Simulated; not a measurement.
Reactions of BCl₂HO, SMILES `OB(Cl)Cl`.

Calculated with an electronic-structure code (gas phase, PBE0-D4/def2-TZVP geometries, no zero-point term in ΔE). CBS: MP2 limit from def2 TZ/QZ plus the TZ coupled-cluster correction, frozen cores. Small cases extrapolate CCSD(T) itself. DFT in def2-TZVPP. No spin–orbit coupling; open shells (•) take unrestricted orbitals. Spin–orbit coupling would lower the free atoms: a little for Cl. Bonds to Br, Ga are less sure, by a few kJ/mol each and by 10 to 20 or more in all where they break to atoms, as the def2 sets lack core-valence functions. Scalar relativity is left out up to krypton. One conformer a species, not always the lowest.

```
                                                              reaction  HF/CBS(def2) (kJ/mol)  ωB97M-V (kJ/mol)  B2PLYP (kJ/mol)  PBE-D4 (kJ/mol)  CCSD(T)/CBS(def2) (kJ/mol)
                                  `OB(Cl)Cl` + HCl → `ClB(Cl)Cl` + H₂O                     71                58               58               50                          54
                                    `OB(Cl)Cl` + NH₃ → `NB(O)Cl` + HCl                    -41               -33              -32              -27                         -32
                                          `OB(Cl)Cl` → `O[B]Cl`• + Cl•                    380               520              495              509                         512
                                   `OB(Cl)Cl` + H–F → `FB(Cl)Cl` + H₂O                     -9                -3               -4               -2                           0
                                       `OB(Cl)Cl` → H• + `[O]B(Cl)Cl`•                    368               505              499              477                         517
                         `OB(Cl)Cl` + `[SiH3]`• → `[O]B(Cl)Cl`• + SiH₄                     49                98              101               95                         110
                              `OB(Cl)Cl` + SiH₄ → `OB([SiH3])Cl` + HCl                    105                98               98               87                          92
`OB(Cl)Cl` + `C[O][Ga]([OH])[Br]` → `COB(Cl)Cl` + `[OH][Ga]([OH])[Br]`                     -8                -9               -9               -8                          -9
                                     `OB(Cl)Cl` → `Cl[B]Cl`• + `[OH]`•                    483               642              622              627                         636
           `OB(Cl)Cl` + `CO[Si](C)(N)O` → `COB(O)Cl` + `C[Si](N)(O)Cl`                    -59               -54              -53              -54                         -53
```

Largest T1 diagnostic: 0.019, for `[O]B(Cl)Cl`•.

Extrapolated directly: `OB(Cl)Cl` + HCl → `ClB(Cl)Cl` + H₂O; `OB(Cl)Cl` + H–F → `FB(Cl)Cl` + H₂O; `OB(Cl)Cl` → `Cl[B]Cl`• + `[OH]`•.

Wall-clock times of runs on species here (2 to 15 atoms): PBE-D4/def2-TZVPP single point (21 runs), 0.2 to 7.5 s each on 2 to 4 threads, plus one NVIDIA H100 GPU for one of the runs; B97M-V/def2-TZVPP single point (19 runs), 0.45 to 21 s each on 2 to 4 threads; CCSD(T)/def2-TZVPP single point (21 runs), 0.25 s to 3.1 min each on 2 to 4 threads, plus one NVIDIA H100 GPU for 4 of the runs; PBE0-D4/def2-TZVP vibrational analysis (19 runs), 0.8 s to 9.2 min each on 2 to 4 threads, plus one NVIDIA H100 GPU for one of the runs. They ran on various AMD EPYC and Arm Neoverse processors (where recorded). Some hosts and some GPUs were shared, so the times are rough. The program was a development build.
